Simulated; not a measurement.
Reaction (formal hydrolysis of a C–B bond): `CBC(N)=[Se]` + H₂O → `NC(O)=[Se]` + `BC`

Program: an electronic-structure code. Geometries: PBE0-D4/def2-TZVP. ΔE: electronic, gas phase. CCSD(T)/CBS is the MP2 limit (def2-TZVPP, def2-QZVPP) plus CCSD(T) − MP2 in def2-TZVPP, frozen cores. This one scheme is used for every species. Functionals use def2-TZVPP. B3LYP here is the variant with VWN-RPA as its local correlation; programs differ in this. For Se outer-core shells are correlated without core-valence functions, which leaves a few kJ/mol of doubt a bond. Scalar relativity is left out up to krypton. One conformer a species, not always the lowest. Close contacts that the SMILES don't draw, and that count in the energies: Se···B 2.36 Å in `CBC(N)=[Se]`.

```
          level  ΔE (kJ/mol)
      revPBE-D4         70.3
       B3LYP-D4         54.1
   CAM-B3LYP-D4         42.7
        ωB97X-V         41.0
           BLYP         49.2
  HF/def2-TZVPP          8.2
CCSD/def2-TZVPP         54.0
 CCSD/CBS(def2)         57.8
```

Q: What does CCSD(T)/CBS give? (An estimate is asked.)

A: The calculation gave: +65.4 kJ/mol. The listed levels differ from it by 4.9, -11.3, -22.7, -24.4, -16.2, -57.2, -11.4, -7.6 kJ/mol.

Largest T1 diagnostic among the species: 0.017.

From r2SCAN to r2SCAN0 (25 % exact exchange), in def2-TZVPP and without D4, ΔE moves by −3.3 kJ/mol. In def2-TZVPP, CCSD(T) changes the Hartree–Fock value by +53.4 kJ/mol (the triples alone add +7.6 kJ/mol) and MP2 changes it by +60.6 kJ/mol.

CCSD(T)/CBS has its own doubt, a few kJ/mol and more with outer-core shells, so smaller differences from it don't rank the levels.

Wall-clock times of runs on species here (3 to 11 atoms): revPBE-D4/def2-TZVPP single point (4 runs), 0.2 to 2.1 s each; CAM-B3LYP-D4/def2-TZVPP single point (4 runs), 0.25 to 3.8 s each; PBE0-D4/def2-TZVP relaxation (4 runs), 0.8 to 39 s each; PBE0-D4/def2-TZVP vibrational analysis (4 runs), 0.8 s to 2.7 min each. They ran on 2 to 4 threads of Arm Neoverse V1 or Arm Neoverse V2 (where recorded). Some hosts were shared, and the program was a development build.
